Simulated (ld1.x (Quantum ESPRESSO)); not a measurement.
**B (Z = 5): ultrasoft pseudisation with PBEsol, scalar-relativistic reference atom.**

* Element: B (Z = 5)
* Generator: ld1.x (Quantum ESPRESSO) 7.5
* Type: ultrasoft
* Functional: PBEsol
* Relativity: scalar-relativistic
* Frozen core: [He]
* Valence charge: 3
* Reference configuration: 2s1 2p0 (charge +2)
* Partial waves: 2s (bound): rcut 1.15, rcutus 1.45 bohr; 2s channel at 1.85 Ry: rcut 1.15, rcutus 1.45 bohr; 2p (bound, empty): rcut 3.05, rcutus 3.25 bohr; 2p channel at 2.05 Ry: rcut 3.05, rcutus 3.25 bohr; 3d channel at 0.05 Ry: rc 3.10 bohr
* Local potential: the d channel
* Core correction: none
* Augmentation charge: PSQ, inside the norm-conserving radii

All-electron outer shells of the reference configuration (PBEsol, scalar-relativistic, ld1.x):

```csv
shell,level (eV),outermost node (bohr),outermost maximum (bohr)
2s,-31.28,0.46,1.39
2p,-25.27,–,1.27
```

What the tests gave:

```
Configuration tests                       : test run stopped at test 4 of 7 (negative rho)
Lowest eigenvalue of the overlap operator : -0.83 (s channel); it is negative, so in a basis up to 400 Ry S is not positive definite and the file is unfit for use
Density cutoff estimated by the generator : 143 Ry
```

The ghost test of this file was not conclusive. Its overlap operator is not positive definite in a basis up to 400 Ry (lowest eigenvalue s -0.83), so the file is unfit for use: the generalised eigenproblem breaks down once the basis is large enough, and its test numbers describe a broken file.

Generation and tests took about 1.8 s on one core of a shared server CPU.
